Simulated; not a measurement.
The numbers below are computed, except where a source is named.
All-electron atom: At+ in [Hg] 6p4 (the NIST ground configuration).

Code: a radial shooting solver on a logarithmic mesh with Libxc functionals. Model: scalar-relativistic Kohn-Sham, LDA (Slater exchange, Perdew-Wang correlation), spin-unpolarised, spherical densities, point nucleus; hard spherical wall at 4 bohr.

Energy parts (hartree):
part                       energy
total                 -22855.1897
kinetic                26124.8088
electron-nucleus      -57285.6135
Hartree                 8704.8410
exchange-correlation    -399.2259

Orbitals (lengths in bohr, moments of r in powers of bohr; r(max) is where P^2 peaks):
orbital  occ.  eigenvalue (hartree)   <1/r>      <r^2>       <r^4>    r(max)
1s          2             -3523.333   107.3  0.0003251   2.952e-07  0.009299
2s          2             -638.9073   25.23   0.004911  0.00004197   0.05433
2p          6             -543.4433   21.85   0.004239  0.00003572   0.04557
3s          2             -155.9837   9.338    0.03153    0.001497    0.1533
3p          6             -128.9135   8.369    0.03297    0.001701    0.1543
3d         10             -102.5722   7.832    0.02733    0.001305    0.1257
4s          2             -36.82202   4.042     0.1490     0.03192    0.3435
4p          6             -27.95811   3.611     0.1716     0.04326    0.3638
4d         10             -18.10107   3.254     0.1906     0.05673    0.3685
4f         14              -7.30928   2.883     0.2073     0.08102    0.3271
5s          2              -7.01633   1.746     0.6952      0.6887    0.7352
5p          6              -4.45246   1.500     0.9027       1.195    0.8192
5d         10              -1.62277   1.167      1.459       3.431    0.9665
5f          0               0.42382  0.5695      4.905       32.80     2.087
6s          2              -0.89199  0.6829      3.862       20.28     1.709
6p          4              -0.35411  0.5768      5.066       32.95     2.068
6d          0               0.31883  0.5206      6.448       51.02     2.571
7s          0               0.64293  0.5595      6.927       62.51     2.970

The highest occupied level is 6p at -9.636 eV. The density falls to 0.001 e/bohr^3 at r = 3.64 bohr.

The run behind this took 0.16 s of wall time on one thread (processor not recorded).
